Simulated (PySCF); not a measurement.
Electron correlation in Fm(3+) (fermium, charge +3)

[Rn] 5f11, one real determinant. Calculation: PySCF 2.14, in cc-pVDZ-X2C (9s8p6d4f1g, 100 functions); the spin-free X2C one-electron Hamiltonian (Gaussian nucleus). Frozen: [Xe] 4f14 5d10; 19 electrons correlated.

| level | correlation energy (mhartree) |
| --- | --- |
| CCSD | -621.45 |
| (T) | -14.36 |
| CCSD(T) | -635.81 |

Diagnostics: T1 = 0.0053, D1 = 0.0098, largest double amplitude 0.105.

Is a single reference adequate?

Mostly. T1 lies below 0.03, but a double amplitude of this size points to a near-degeneracy that CCSD handles and MP2 describes poorly.

The reference is one real determinant that mixes LS terms of this configuration.
